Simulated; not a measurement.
Species: the berkelium ion Bk47+. Configuration: [Kr] 4d10 4f4 (the NIST ground configuration).

All-electron calculation, scalar-relativistic Kohn-Sham, LDA (Slater exchange, VWN5 correlation), spin-polarised, spherical densities, finite nucleus; open shells are filled with parallel spins first (spin-orbit coupling, left out, can overturn this in heavy ions); Fermi nuclear charge, rms radius 5.82 fm (estimated from 0.836 A^(1/3) + 0.57 fm). Program: a radial shooting solver on a logarithmic mesh with Libxc functionals.

Energy parts (hartree):
total: -30609.8492
kinetic: 37068.8674
electron-nucleus: -74291.8450
Hartree: 7029.0455
exchange-correlation: -415.9171

Orbitals (lengths in bohr, moments of r in powers of bohr; r(max) is where P^2 peaks):
orbital  occ.  eigenvalue (hartree)    r(max)
1s down     1             -4927.561  0.007367
1s up       1             -4927.560  0.007367
2s up       1             -1003.520   0.04447
2s down     1             -1003.504   0.04447
2p up       3             -832.4984   0.03858
2p down     3             -832.4829   0.03858
3s up       1             -314.4363    0.1261
3s down     1             -314.1667    0.1260
3p up       3             -267.3567    0.1300
3p down     3             -267.0690    0.1300
3d up       5             -230.0568    0.1064
3d down     5             -229.8275    0.1064
4s up       1             -132.7197    0.2734
4s down     1             -132.3557    0.2735
4p up       3             -116.2929    0.2916
4p down     3             -115.9586    0.2917
4d up       5             -101.6921    0.2892
4d down     5             -101.3598    0.2894
4f up       4             -88.07642    0.2395
4f down     0             -87.68006    0.2397

The highest occupied level is 4f up at -2396.7 eV. Spin moment in Bohr magnetons: 4. Summed over all electrons, <r^2> = 2.587 bohr^2, which gives a Langevin (diamagnetic) susceptibility term of -2.05 x 10^-6 cm^3/mol. The spin density at the nucleus is -121.0 e/bohr^3 (1s 0.0, 2s -37.5, 3s -229.0, 4s 145.6).

Run time: the calculation behind this took 0.21 s of wall time on one thread (processor not recorded).
